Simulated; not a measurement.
Isolated molecules relaxed with PBE0-D4/def2-TZVP; ΔE leaves out vibrations. CCSD(T)/CBS is the MP2 limit (def2-TZVPP, def2-QZVPP) plus CCSD(T) − MP2 in def2-TZVPP, frozen cores. DFT in def2-TZVPP. B3LYP here is the variant with VWN-RPA as its local correlation; programs differ in this. For Br, Mg outer-core shells are correlated without core-valence functions, which leaves a few kJ/mol of doubt a bond. Scalar relativity is left out up to krypton. Each species was taken in one conformer, which may not be the lowest.

`CN[SiH](F)OC` + `[F][Mg][Br]` → `CN[SiH](F)Br` + `C[O][Mg][F]`  (redistribution)

`CN[SiH](F)OC`:

Cartesian coordinates in Å:
```
C 2.546 -0.312 -0.502
N 1.139 -0.628 -0.393
Si -0.072 0.445 0.075
F -0.573 1.442 -1.078
O -1.351 -0.464 0.503
C -2.678 0.000 0.622
H 3.165 -1.090 -0.045
H 2.872 -0.177 -1.539
H 2.755 0.619 0.030
H 0.873 -1.518 -0.783
H 0.435 1.347 1.133
H -2.977 0.591 -0.248
H -3.335 -0.867 0.701
H -2.801 0.611 1.523
```

`[F][Mg][Br]`:

Cartesian coordinates in Å:
```
F 0.539 0.298 1.835
Mg 0.053 0.029 0.181
Br -0.592 -0.328 -2.016
```

`CN[SiH](F)Br`:

Cartesian coordinates in Å:
```
C -1.263 -0.387 0.537
N -0.338 -0.115 -0.544
Si 1.282 0.323 -0.430
F 2.236 -0.842 0.093
Br 1.542 1.939 1.059
H -2.214 0.131 0.381
H -1.464 -1.456 0.653
H -0.845 -0.021 1.476
H -0.698 -0.309 -1.465
H 1.763 0.738 -1.759
```

`C[O][Mg][F]`:

Cartesian coordinates in Å:
```
C -0.589 0.176 0.992
O 0.107 -0.030 -0.179
Mg 0.990 -0.296 -1.667
F 1.874 -0.561 -3.155
H -0.313 -0.557 1.763
H -0.395 1.174 1.409
H -1.674 0.093 0.839
```

| level | ΔE (eV) |
| --- | --- |
| r2SCAN-D4 | 1.09 |
| ωB97X-V | 1.11 |
| r2SCAN | 1.09 |
| B3LYP | 1.10 |
| MP2/def2-TZVPP | 1.04 |
| CCSD(T)/def2-TZVPP | 1.11 |
| MP2/def2-QZVPP | 1.00 |
| MP2/CBS(def2) | 0.98 |

Q: What does CCSD(T)/CBS give? (Best estimate.)

A: the program gave: +1.04 eV. The listed levels differ from it by 0.05, 0.07, 0.05, 0.06, 0.00, 0.07, -0.04, -0.06 eV.

Largest T1 diagnostic among the species: 0.012.

In def2-TZVPP, CCSD(T) changes the Hartree–Fock value by −0.27 eV (the triples alone add −0.03 eV) and MP2 changes it by −0.33 eV. From PBE to PBE0 (25 % exact exchange), in def2-TZVPP and without D4, ΔE moves by +0.09 eV.

CCSD(T)/CBS has its own doubt, a few kJ/mol and more with outer-core shells, so smaller differences from it don't rank the levels.

Wall-clock times of runs on species here (3 to 14 atoms): PBE0-D4/def2-TZVPP single point (4 runs), 1.9 to 5 s each on 2 to 4 threads, plus one NVIDIA H100 GPU for one of the runs; r2SCAN-D4/def2-TZVPP single point (4 runs), 3.3 to 6 s each on 2 to 4 threads, plus one NVIDIA H100 GPU for one of the runs; PBE0-D4/def2-TZVP relaxation (4 runs), 14 s to 2.3 min each on 2 to 4 threads, plus one NVIDIA H100 GPU for one of the runs; PBE0-D4/def2-TZVP vibrational analysis (3 runs), 51 to 93 s each on 2 threads, plus one NVIDIA H100 GPU for one of the runs. They ran on AMD EPYC 7R13 or Arm Neoverse V1 (where recorded). Some hosts and some GPUs were shared, so the times are rough. The program was a development build.
